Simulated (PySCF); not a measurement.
Here is a job for PySCF on formaldehyde with one C–H bond (to the last H) stretched to 1.6 times its normal length.
```python
from pyscf import gto, scf, dft

mol = gto.M(
    atom='''
O    -0.032196    0.016113    0.669787
C     0.025023   -0.012524   -0.520575
H     0.029493    0.899659   -1.140880
H     0.109679   -1.517962   -1.438011
''',
    basis='def2-svp',
    charge=0,
    spin=0,
    verbose=4,
)

mf = dft.RKS(mol)
mf.xc = 'r2scan'
mf.kernel()
```

Task: What does this run give for the HOMO energy, Mulliken (on the basis functions themselves) charges in atom order, dipole moment, nuclear repulsion energy, total energy?

Result: 
The HOMO energy comes out as -6.53 eV and the Mulliken (on the basis functions themselves) charges in atom order is O1 -0.15, C2 0.11, H3 0.09, H4 -0.05. The dipole moment is 1.79 D. The nuclear repulsion energy comes out as 29.9237 Eh and the total energy is -114.2743 Eh.
